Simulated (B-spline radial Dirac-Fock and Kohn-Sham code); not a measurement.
Conversion-electron coefficients: Mt, 13.2 keV

Z = 109 (meitnerium), transition energy 13.2 keV. Calculated with a radial finite-basis atomic code, using a Dirac-Hartree-Slater potential of the neutral atom with a Latter tail (no hole, which puts coefficients of high multipoles low close above an edge), finite nucleus with surface currents. The K shell is not open to conversion at this energy. Subshells that would emit electrons below 1 keV are left out.

```
subshell  electron energy (keV)        E3        E4        E5        M3        M4
      M1                   3.63    114000  1.56e+06  1.49e+07  6.42e+07  2.19e+09
      M2                   4.09  3.05e+07  1.59e+09  3.10e+10    815000  1.22e+07
      M3                   6.35  2.13e+07  1.07e+09  2.43e+10  7.33e+08  1.92e+11
      M4                   7.07  6.43e+06  1.16e+10  2.48e+12  6.67e+06  1.00e+09
      M5                   7.47  1.37e+07  1.37e+10  2.49e+12  2.35e+07  9.77e+10
      N1                  10.50     91900  4.70e+06  2.12e+08  2.51e+07  1.62e+09
      N2                  10.72  1.14e+07  1.10e+09  6.28e+10    549000  2.41e+07
      N3                  11.36  7.21e+06  5.35e+08  2.34e+10  2.33e+08  7.25e+10
      N4                  11.72  2.24e+06  4.51e+09  1.32e+12  2.60e+06  5.33e+08
      N5                  11.82  4.89e+06  5.28e+09  1.25e+12  8.48e+06  3.67e+10
      N6                  12.29     12800  2.24e+07  1.54e+11     38300  8.08e+07
      N7                  12.32      4540  9.02e+07  2.32e+11       694  1.05e+08
   total                         1.07e+08  4.30e+10  8.98e+12  1.19e+09  4.42e+11
```

Task: For a pure E5 transition, what fraction of decays emits a photon?

Result: 1/(1 + α) = 1.11e-13 with the total α = 8.98e+12; the total includes the outer subshells that are not listed.
